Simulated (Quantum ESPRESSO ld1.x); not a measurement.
Cf LXXXII, 17 electrons, occupied as [Ne] 3s2 3p5.

Calculated with ld1.x of Quantum ESPRESSO 7.5: Dirac Kohn-Sham, PBE, spin-unpolarised, spherical densities, point nucleus; open shells are shared between the two j in proportion to 2j + 1.

Energy parts (eV):
part                    energy
total                  -665625
kinetic                 903033
electron-nucleus      -1617182
Hartree                  55594
exchange-correlation     -7069

Orbitals (lengths in bohr, moments of r in powers of bohr; r(max) is where P^2 peaks; r(90%) holds 90 % of the orbital's charge):
\begin{tabular}{lrrrr}
orbital & occ. & eigenvalue (eV) & r(max) & r(90%) \\ \hline
1s1/2 & 2 & -143088.378 & 0.0072 & 0.0231 \\
2s1/2 & 2 & -33309.943 & 0.043 & 0.0805 \\
2p1/2 & 2 & -32499.750 & 0.031 & 0.0693 \\
2p3/2 & 4 & -27136.866 & 0.040 & 0.0835 \\
3s1/2 & 2 & -13154.346 & 0.120 & 0.186 \\
3p1/2 & 1.66667 & -12853.643 & 0.111 & 0.177 \\
3p3/2 & 3.33333 & -11408.322 & 0.127 & 0.199 \\
\end{tabular}

The highest occupied level is 3p3/2 at -11408.3 eV. Summed over all electrons, <r^2> = 0.1564 bohr^2, which gives a Langevin (diamagnetic) susceptibility term of -0.124 x 10^-6 cm^3/mol.

Cost: the run behind this took 1 s of wall time on one thread (processor not recorded).
